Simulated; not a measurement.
Consider the formal exchange of groups at a Ge–Al bond: `[CH3][GeH2][AlH][C]#N` + `C#CC` → `C#[C][GeH2][CH3]` + `[CH3][AlH][C]#N`.

Isolated molecules relaxed with PBE0-D4/def2-TZVP; ΔE leaves out vibrations. CBS: MP2 limit from def2 TZ/QZ plus the TZ coupled-cluster correction, frozen cores. This one scheme is used for every species. Functionals use def2-TZVPP. B3LYP here is the variant with VWN-RPA as its local correlation; programs differ in this. HSE06 is defined as in plane-wave codes. For Ge outer-core shells are correlated without core-valence functions, which leaves a few kJ/mol of doubt a bond. Scalar relativity is left out up to krypton. One conformer a species, not always the lowest.

```
             level  ΔE (kcal/mol)  difference from CCSD(T)/CBS
       LDA (SPW92)            0.5                          5.7
            PBE-D4           -0.8                          4.4
           BLYP-D4           -2.9                          2.3
         r2SCAN-D4           -3.5                          1.7
           PBE0-D4           -1.5                          3.7
          B3LYP-D4           -3.2                          2.0
        r2SCANh-D4           -3.5                          1.7
        r2SCAN0-D4           -3.4                          1.8
          HSE06-D4           -1.4                          3.8
          BHLYP-D4           -3.9                          1.3
      CAM-B3LYP-D4           -4.2                          1.0
           ωB97X-V           -4.4                          0.8
           ωB97M-V           -5.4                         -0.2
          PBE-QIDH           -4.2                          1.0
               PBE           -0.8                          4.4
            revPBE           -1.3                          3.9
              BLYP           -2.8                          2.4
            r2SCAN           -3.5                          1.7
             B3LYP           -3.2                          2.0
           r2SCANh           -3.5                          1.7
           r2SCAN0           -3.5                          1.7
             HSE06           -1.5                          3.7
             BHLYP           -4.1                          1.1
         CAM-B3LYP           -4.3                          0.9
           LC-ωPBE           -3.8                          1.4
RPA@PBE/def2-TZVPP           -6.4                         -1.2
       HF/def2-SVP           -4.0                          1.2
      MP2/def2-SVP           -4.8                          0.4
     CCSD/def2-SVP           -3.0                          2.2
  CCSD(T)/def2-SVP           -3.1                          2.1
     HF/def2-TZVPP           -5.6                         -0.4
    MP2/def2-TZVPP           -7.4                         -2.2
SCS-MP2/def2-TZVPP           -7.3                         -2.1
   CCSD/def2-TZVPP           -5.8                         -0.6
CCSD(T)/def2-TZVPP           -6.0                         -0.8
     HF/def2-QZVPP           -5.7                         -0.5
    MP2/def2-QZVPP           -7.0                         -1.8
SCS-MP2/def2-QZVPP           -7.1                         -1.9
      HF/CBS(def2)           -5.7                         -0.5
     MP2/CBS(def2)           -6.6                         -1.4
       CCSD(T)/CBS           -5.2                            0
```

Largest T1 diagnostic among the species: 0.012.

From PBE to PBE0 (25 % exact exchange), in def2-TZVPP and without D4, ΔE moves by −0.7 kcal/mol. At CCSD(T), def2-SVP lies +2.2 kcal/mol from the extrapolated value and def2-TZVPP −0.8 kcal/mol.

CCSD(T)/CBS has its own doubt, a few kJ/mol and more with outer-core shells, so smaller differences from it don't rank the levels.

Wall times of runs on species here (7 to 11 atoms): BLYP-D4/def2-TZVPP single point (4 runs), 0.6 to 2 s each; BHLYP-D4/def2-TZVPP single point (4 runs), 0.8 to 3 s each; r2SCAN-D4/def2-TZVPP single point (4 runs), 1.4 to 4.2 s each; B97M-V/def2-TZVPP single point (4 runs), 2.2 to 7.5 s each; wB97M-V/def2-TZVPP single point (4 runs), 2.6 to 9.5 s each; PBE0-D4/def2-TZVP vibrational analysis (4 runs), 21 s to 2.4 min each. They ran on 2 to 4 threads of various AMD EPYC, Arm Neoverse and Intel Xeon processors. The hosts were shared, so the times are rough. The program was a development build.
